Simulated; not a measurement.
Values are calculated unless marked as measured or tabulated.
Cf66+, configuration [Ar] 3d10 4s2 4p2.

Code: a radial shooting solver on a logarithmic mesh with Libxc functionals. Model: scalar-relativistic Kohn-Sham, exchange-only LDA, spin-polarised, spherical densities, point nucleus; open shells are filled with parallel spins first (spin-orbit coupling, left out, can overturn this in heavy ions).

Energy parts (Ry):
| part | energy |
|---|---|
| total | -58087.2510 |
| kinetic | 72068.4069 |
| electron-nucleus | -138378.8068 |
| Hartree | 8902.9818 |
| exchange | -679.8330 |

Orbitals (lengths in bohr, moments of r in powers of bohr):
orbital	occ.	eigenvalue (Ry)	<1/r>	<r^4>
1s up	1	-10289.38	138.9	1.380e-07
1s down	1	-10289.11	138.9	1.380e-07
2s up	1	-2220.419	32.79	0.00001815
2s down	1	-2220.251	32.79	0.00001815
2p up	3	-1856.777	26.25	0.00001772
2p down	3	-1856.557	26.25	0.00001772
3s up	1	-785.7208	12.21	0.0005973
3s down	1	-785.4725	12.21	0.0005964
3p up	3	-685.0024	10.40	0.0007291
3p down	3	-684.7213	10.41	0.0007276
3d up	5	-610.3096	9.576	0.0005444
3d down	5	-610.0574	9.579	0.0005429
4s up	1	-386.5628	5.970	0.008132
4s down	1	-385.4208	5.977	0.008122
4p up	2	-348.7715	5.296	0.01020
4p down	0	-347.5989	5.299	0.01020

The highest occupied level is 4p up at -4745.3 eV. Spin moment in Bohr magnetons: 2. Summed over all electrons, <r^2> = 0.6981 bohr^2, which gives a Langevin (diamagnetic) susceptibility term of -0.553 x 10^-6 cm^3/mol.

The run behind this took 0.19 s (wall time) on one thread (processor not recorded).
